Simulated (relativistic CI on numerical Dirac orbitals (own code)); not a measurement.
# Radial parameters of Fr79+

Method of calculation: Dirac-Coulomb-Breit CI, orbitals from a KLI potential per configuration, QED by a radiative potential, unscaled Slater integrals (own radial code, finite nucleus).

Slater integrals F^k, G^k are unscaled and averaged over j, outside the closed core 1s2; ζ comes from projecting the Hamiltonian with its Breit term on Σ l·s of the shell.

- 2s²2p⁴: F^2(2p,2p) = 1.688e+06, ζ(2p) = 1.6209e+07 cm⁻¹; <r>(2p) = 0.0548, <r^2>(2p) = 0.003695 (bohr units).
- 2s2p⁵: G^1(2s,2p) = 1.8631e+06, ζ(2p) = 1.6187e+07 cm⁻¹; <r>(2s) = 0.06012, <r^2>(2s) = 0.004336, <r>(2p) = 0.05484, <r^2>(2p) = 0.003701 (bohr units).
- 2s²2p³3s: F^2(2p,2p) = 1.6958e+06, ζ(2p) = 1.6366e+07, G^1(2p,3s) = 189530 cm⁻¹; <r>(2p) = 0.05456, <r^2>(2p) = 0.003663, <r>(3s) = 0.1438, <r^2>(3s) = 0.02374 (bohr units).

Averages of the first 10 configurations, taken without configuration mixing, which lowers the lowest level and can move excited configurations by several eV; other configurations of the list can lie among them:

```tsv
Configuration	Parity	States	Average energy above the lowest level (eV)
2s²2p⁴	even	15	2020.0
2s2p⁵	odd	12	4582.5
2p⁶	even	1	7221.9
2s²2p³3s	odd	40	14969.9
2p⁵3s	odd	12	20093.3
2s²2p³3p	even	120	15712.6
2p⁵3p	even	36	20819.7
2s²2p³3d	odd	200	16275.1
2p⁵3d	odd	60	21382.7
2s2p⁴3s	even	60	17493.0
```

Timing: the run behind this took 0.94 s on one thread (processor not recorded).
